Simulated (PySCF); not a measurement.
C₆H₈O₂ (charge +1 and doublet state).
Atom-mapped SMILES: `[CH2+:1][C:2]1[CH2:3][CH2:4][C@H:5]1[C:6](=[O:7])[OH:8]` (hydrogens: H9, H10 on C1; H11, H12 on C3; H13, H14 on C4; H15 on C5; H16 on O8)

Cartesian coordinates in Å at the GFN2-xTB level; atoms count from 1:
```xyz
16
C6H8O2 angstrom
C     -1.039    1.912   -0.151
C     -0.789    0.626    0.122
C     -1.514   -0.669   -0.044
C     -0.249   -1.424    0.378
C      0.431   -0.076    0.607
C      1.691    0.285   -0.249
O      1.994    1.422   -0.425
O      2.281   -0.794   -0.672
H     -0.226    2.627   -0.197
H     -2.034    2.283   -0.350
H     -1.928   -0.877   -1.031
H     -2.331   -0.753    0.679
H     -0.329   -2.044    1.270
H      0.188   -2.037   -0.410
H      0.744    0.150    1.631
H      3.102   -0.622   -1.170
```

The hyperfine couplings belong to this conformer and change with its torsions.

Theory: UKS B3LYP, pcH-1 on C H O, non-relativistic, mean-field spin-orbit, GIAO in PySCF 2.14.0. Geometry: GFN2-xTB, one conformer, isolated ion. A GFN2-xTB geometry isn't a minimum of the functional, and hyperfine couplings can be far from their values at a DFT geometry, by a factor of two or more for some ions and for spin on atoms past the first row. The frame is twisted about the C1–C2 bond at this geometry (dihedral H9–C1–C2–C5 = 11°); couplings at other torsion angles weren't computed. The SCF solution wasn't tested for stability.

**Question.** Break the g tensor into its mass correction, gauge correction and orbital-Zeeman/spin–orbit terms.

**Answer.** 
```json
{"Δg (ppm)": "relativistic mass correction", "1": "-176", "2": "-176", "3": "-176"}
{"Δg (ppm)": "gauge correction", "1": "5", "2": "14", "3": "46"}
{"Δg (ppm)": "orbital Zeeman/spin–orbit", "1": "129", "2": "1545", "3": "2111"}
{"Δg (ppm)": "total", "1": "-41", "2": "1383", "3": "1981"}
```

So g = 2.00228, 2.00370, 2.00430 and g_iso = 2.00343; the tensor is rhombic: the two nearest values differ by 30 % of g3 − g1. 

**Question.** What are the electron Larmor frequencies g μB B/h along the three axes at 340 mT?

**Answer.** 9.5283, 9.5351, 9.5379 GHz for g1, g2 and g3, a range of 9.6 MHz.

**Question.** Average each term over the three axes. Which is largest in size?

**Answer.** The orbital-Zeeman/spin–orbit term 1262, the mass correction -176 and the gauge correction 22 ppm, for a total of 1108 ppm. The orbital-Zeeman/spin–orbit term is the largest in size. The mass correction is the same along every axis, so the anisotropy comes from the other two: their spans along these axes are 41 (gauge) and 1981 ppm (orbital Zeeman/spin–orbit).

**Question.** At 9.782 GHz, how far is the centre of the isotropic spectrum from where a free electron (g = 2.002319) resonates?

**Answer.** B = hν/(g μB) with μB/h = 13.99624 MHz/mT gives 349.05 mT for the free electron and 348.85 mT at g_iso, 0.19 mT lower.

**Question.** In a frozen sample, at which fields do the three g values resonate at 9.5, 34, 94 and 263 GHz (hyperfine left aside), and which band first spreads them over more than twice a line width of 0.5 mT?

**Answer.** 
```csv
band,GHz,B(g3) mT,B(g2) mT,B(g1) mT,spread mT
X,9.5,338.65,338.75,338.99,0.34
Q,34.0,1212.01,1212.37,1213.23,1.22
W,94.0,3350.84,3351.84,3354.22,3.38
J,263.0,9375.22,9378.02,9384.69,9.47
```

The spread grows in proportion to the frequency. Q band is the first where it exceeds 1.0 mT.

The largest Mulliken spin populations are on C1 (+0.51), C2 (+0.19) and O7 (+0.15). The angles at C1 add up to 360.0°, so it is planar.

The HOMO–LUMO gaps are 6.29 eV among the α and 1.93 eV among the β orbitals.

Time: 71 s (grids of density and orbitals included); peak memory 0.97 GiB. Hardware: one thread of an Arm Neoverse V2, no GPU (shared host).

The SMILES draws the unpaired electron on C2; the largest computed Mulliken spin population is on C1 (0.51 against 0.19).
